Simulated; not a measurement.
All-electron atom: Mn+ in [Ar] 3d5 4d1 (not the ground configuration). Calculated with a radial shooting solver on a logarithmic mesh with Libxc functionals: Dirac Kohn-Sham, PBEsol, spin-unpolarised, spherical densities, finite nucleus; open shells fill j = l - 1/2 first; Fermi nuclear charge, rms radius 3.7057 fm.

Normalised radial functions P(r) = r R(r) (large component), r in bohr:

r	3d5/2
0.009897	0.0001
0.01537	0.0004
0.02367	0.0014
0.03675	0.0047
0.05661	0.0148
0.0872	0.0431
0.1354	0.1159
0.2086	0.2663
0.3213	0.5105
0.4988	0.7839
0.7684	0.9061
1.193	0.7715
1.838	0.4811
2.831	0.2011
4.395	0.0458
6.77	0.0043
10.43	0.0001
16.19	0.0000

3d5/2: eigenvalue -18.854 eV, 0 radial nodes, <r> = 1.16 bohr, 90 % of the charge inside 1.99 bohr.

The run behind this took 0.1 s of wall time on one thread (processor not recorded).
